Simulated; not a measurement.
All-electron atom: Eu33+ in [Ar] 3d9.5 4s2 4f0.5 (fractional occupations, a model configuration).

Method: non-relativistic Kohn-Sham, HCTH/407, spin-polarised, spherical densities, point nucleus; open shells are filled with parallel spins first (spin-orbit coupling, left out, can overturn this in heavy ions); relativity is left out, which matters for an element this heavy; computed with a radial shooting solver on a logarithmic mesh with Libxc functionals.

Energy parts (hartree):
| part | energy |
|---|---|
| total | -9804.9794 |
| kinetic | 9802.9099 |
| electron-nucleus | -21674.0105 |
| Hartree | 2255.9094 |
| exchange-correlation | -189.7881 |

Orbitals (lengths in bohr, moments of r in powers of bohr; r(max) is where P^2 peaks; r(90%) holds 90 % of the orbital's charge):
| orbital | occ. | eigenvalue (hartree) | r(90%) | <1/r> | r(max) | <r^2> |
|---|---|---|---|---|---|---|
| 1s up | 1 | -1722.374 | 0.0428 | 62.44 | 0.01597 | 0.0007757 |
| 1s down | 1 | -1722.372 | 0.0428 | 62.44 | 0.01597 | 0.0007757 |
| 2s up | 1 | -313.4977 | 0.157 | 14.54 | 0.08744 | 0.01229 |
| 2s down | 1 | -313.4226 | 0.157 | 14.54 | 0.08743 | 0.01229 |
| 2p up | 3 | -300.7143 | 0.140 | 14.56 | 0.06806 | 0.009139 |
| 2p down | 3 | -300.6592 | 0.140 | 14.56 | 0.06805 | 0.009136 |
| 3s up | 1 | -103.0096 | 0.378 | 5.588 | 0.2414 | 0.07680 |
| 3s down | 1 | -102.9097 | 0.378 | 5.588 | 0.2414 | 0.07677 |
| 3p up | 3 | -97.42052 | 0.370 | 5.532 | 0.2283 | 0.07146 |
| 3p down | 3 | -97.31925 | 0.370 | 5.533 | 0.2283 | 0.07143 |
| 3d up | 5 | -87.20464 | 0.339 | 5.433 | 0.1813 | 0.05623 |
| 3d down | 4.5 | -87.09338 | 0.339 | 5.433 | 0.1813 | 0.05622 |
| 4s up | 1 | -49.27840 | 0.729 | 2.765 | 0.5114 | 0.3005 |
| 4s down | 1 | -49.15268 | 0.730 | 2.760 | 0.5117 | 0.3014 |
| 4f up | 0.5 | -38.20692 | 0.693 | 2.431 | 0.4121 | 0.2492 |
| 4f down | 0 | -38.08148 | 0.694 | 2.429 | 0.4119 | 0.2500 |

The highest occupied level is 4f up at -1039.7 eV. The density falls to 0.001 e/bohr^3 at r = 1.17 bohr. Summed over all electrons, <r^2> = 1.924 bohr^2, which gives a Langevin (diamagnetic) susceptibility term of -1.52 x 10^-6 cm^3/mol. Spin moment in Bohr magnetons: 1. The electron density at the nucleus is 1.782e+05 e/bohr^3. Virial ratio -V/T = 2.00021. The spin density at the nucleus is -0.617 e/bohr^3 (1s -0.254, 2s -2.637, 3s -0.240, 4s 2.513).

Cost: the calculation behind this took 0.12 s of wall time on one thread (processor not recorded).
